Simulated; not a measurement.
All-electron atom: Cm I in [Hg] 5f7 6p5 6d1 7s2 7d1 (not the ground configuration). Calculated with a radial shooting solver on a logarithmic mesh with Libxc functionals: scalar-relativistic Kohn-Sham, AM05, spin-unpolarised, spherical densities, finite nucleus; Fermi nuclear charge, rms radius 5.8153 fm.

Local quantities along the radius. ELF = 1/(1 + alpha^2) is the electron localisation function; alpha = (tau - tau_W)/tau_unif compares the Pauli kinetic energy density with that of the uniform gas; -r V(r) is the screened charge that the Kohn-Sham potential presents (atomic units); s = |grad rho|/(2 (3 pi^2)^(1/3) rho^(4/3)) is the reduced gradient. tau is taken from the large components.

r (bohr)	ELF	alpha	-r V(r)	s
0.0007464	1.000	0.01786	95.50	1.089
0.001061	1.000	0.02106	95.27	0.9163
0.001509	0.999	0.02611	94.95	0.7942
0.002163	0.999	0.03490	94.49	0.7136
0.003076	0.997	0.05078	93.85	0.6727
0.004373	0.993	0.08339	92.97	0.6670
0.006219	0.975	0.1597	91.77	0.6946
0.008842	0.884	0.3619	90.14	0.7419
0.01257	0.569	0.8710	87.98	0.7325
0.01802	0.336	1.407	85.07	0.5045
0.02562	0.523	0.9557	81.42	0.2884
0.03644	0.742	0.5898	76.77	0.3458
0.05181	0.588	0.8367	71.03	0.4723
0.07367	0.355	1.347	64.16	0.3003
0.1047	0.658	0.7211	56.22	0.2375
0.1501	0.537	0.9289	47.26	0.4463
0.2135	0.387	1.258	38.07	0.1816
0.3035	0.715	0.6312	29.07	0.3157
0.4316	0.368	1.309	21.23	0.5417
0.6137	0.549	0.9064	14.74	0.2822
0.8727	0.535	0.9323	9.511	0.4903
1.241	0.421	1.173	5.866	0.5377
1.779	0.427	1.159	3.580	0.7737
2.529	0.209	1.946	2.255	0.9863
3.596	0.395	1.239	1.581	1.223
5.113	0.088	3.224	1.056	2.419
7.27	0.005	13.89	0.4208	0.6894
10.34	0.039	4.972	0.9079	0.6629
14.82	0.023	6.522	0.5560	2.539
21.07	0.002	22.64	0.3308	7.828
29.96	0.000	224.8	0.1704	36.33

On this mesh the ELF has minima near r = 0.018, 0.074, 0.18, 0.51, 2.5 bohr, which separate the shells, and maxima near 0.036 (0.74), 0.12 (0.70), 0.30 (0.72), 0.73 (0.64), 1.5 (0.47), 3.6 (0.39).

Self-consistent cycle (total energy in hartree, residual of the potential): 1: -31183.53962, 1e+01; 2: -31185.16883, 6e+00; 3: -31184.17533, 1e+00; 4: -31183.77182, 2e-01; 5: -31183.76359, 2e-02; 6: -31183.76905, 4e-03; 7: -31183.76917, 1e-03; 8: -31183.76920, 1e-03; 9: -31183.76920, 3e-04; 10: -31183.76920, 8e-05; 11: -31183.76920, 4e-05; 12: -31183.76920, 5e-06; 13: -31183.76920, 3e-06; 14: -31183.76920, 5e-07; 15: -31183.76920, 1e-07; 16: -31183.76920, 5e-08; 17: -31183.76920, 3e-08; 18: -31183.76920, 1e-08.

Time and hardware: the run behind this needed 0.24 s of wall time on one thread of Arm Neoverse V2. The host was shared, so the time is rough.
